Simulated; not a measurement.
Several starts with the same atoms were relaxed. [C2H7OSi]+. Multiplicity 1 throughout.

Start A:

```xyz
11

C      1.6072    -0.4674     0.0870
Si    -0.0845     0.3075    -0.0860
C     -1.7844    -0.4534     0.1138
O      0.0528     1.8441    -0.4128
H      2.0386    -0.2447     1.0643
H      1.5714    -1.5533    -0.0175
H      2.2974    -0.0745    -0.6620
H     -1.9513    -1.2723    -0.5868
H     -2.5677     0.2851    -0.0723
H     -1.9416    -0.8462     1.1162
H      0.7624     2.4751    -0.5440
```
Charge +1, spin multiplicity 1.

The numbers are results of PBE/def2-TZVP, restricted as run, not measurements.

```json
[
 {"": "A", "start": "torsions set: C1-Si2-C3-H8 = -60 deg, C1-Si2-O4-H11 = 0 deg", "first stationary point": "minimum", "final structure": "same bonds", "point group; torsions C1-Si2-C3-H8, C1-Si2-O4-H11 (°)": "C1; -71, 1", "ΔE (kcal/mol)": "0.0"},
 {"": "B", "start": "flat 2D drawing taken as the geometry", "first stationary point": "minimum", "final structure": "same bonds", "point group; torsions C1-Si2-C3-H8, C1-Si2-O4-H11 (°)": "C1; -79, -179", "ΔE (kcal/mol)": "0.0"},
 {"": "C", "start": "torsions set: C1-Si2-C3-H8 = 120 deg, C1-Si2-O4-H11 = 60 deg", "first stationary point": "minimum", "final structure": "same bonds", "point group; torsions C1-Si2-C3-H8, C1-Si2-O4-H11 (°)": "C1; 168, 1", "ΔE (kcal/mol)": "0.0"},
 {"": "D", "start": "torsions set: C1-Si2-C3-H8 = 0 deg, C1-Si2-O4-H11 = 180 deg", "first stationary point": "minimum", "final structure": "same bonds", "point group; torsions C1-Si2-C3-H8, C1-Si2-O4-H11 (°)": "C1; 35, -179", "ΔE (kcal/mol)": "0.0"},
 {"": "E", "start": "torsions set: C1-Si2-C3-H8 = 0 deg, C1-Si2-O4-H11 = 120 deg", "first stationary point": "not proven a minimum", "final structure": "same bonds", "point group; torsions C1-Si2-C3-H8, C1-Si2-O4-H11 (°)": "C1; -18, 180", "ΔE (kcal/mol)": "0.0"}
]
```

ΔE is the electronic energy of the final structure above the lowest one found. Bonds are judged by distance (1.2 times the sum of covalent radii, 1.32 for bridging hydrogen, 1.5 where pieces are held stiffly; atoms across a flat four-ring of two O, N, S or halogen bridges, and doubly bridged s-block atoms, are not joined). A few starts can't show that the lowest structure is among them.
B: The run left the plane of its flat start without a push: numerical noise or an electronic solution of lower symmetry broke it.
